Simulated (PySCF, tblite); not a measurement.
Isomers of C5H5O3 (doublet state), one GFN2-xTB conformer each. Single-point energies are computed at B3LYP/pcH-1 (PySCF, gas phase, no added dispersion term), electronic only. GFN2-xTB treats the open shell by occupation alone, and not every SCF solution was tested for stability.

**Question.** Rank them by B3LYP/pcH-1 energy, lowest first (kJ/mol).
A. `[CH2:1][O:2][C@@H:3]1[CH:4]=[CH:5][C:6](=[O:7])[O:8]1` (doublet state) with H–C1–O2–C3 3° and -157°, C1–O2–C3–C4 175°
B. `[CH3:1][O:2][C:3]1=[C:4][O:5][C:6](=[O:7])[CH2:8]1` (doublet state) with C1–O2–C3–C4 -146°

**Answer.** A (0.0), B (129.6).

GFN2-xTB itself gives, in the same order: 0.0, 45.7. Both levels put the same isomer lowest.

**Question.** What happens when harmonic zero-point energies from GFN2-xTB frequencies are added?

**Answer.** 
```json
{"SMILES": "[CH2]O[C@@H]1C=CC(=O)O1", "ZPE (kJ/mol)": "231.9", "electronic (kJ/mol)": "0.0", "with ZPE (kJ/mol)": "0.0"}
{"SMILES": "COC1=[C]OC(=O)C1", "ZPE (kJ/mol)": "236.0", "electronic (kJ/mol)": "129.6", "with ZPE (kJ/mol)": "133.6"}
```

The zero-point energies span 4.1 kJ/mol. The order is unchanged.

Wall times with 13 atoms in the input: PySCF (2 runs), 51 to 58 s each. They ran on one thread of Arm Neoverse V1 or Arm Neoverse V2. The times give a sense of scale. The hosts were shared with other jobs, which can slow a run.
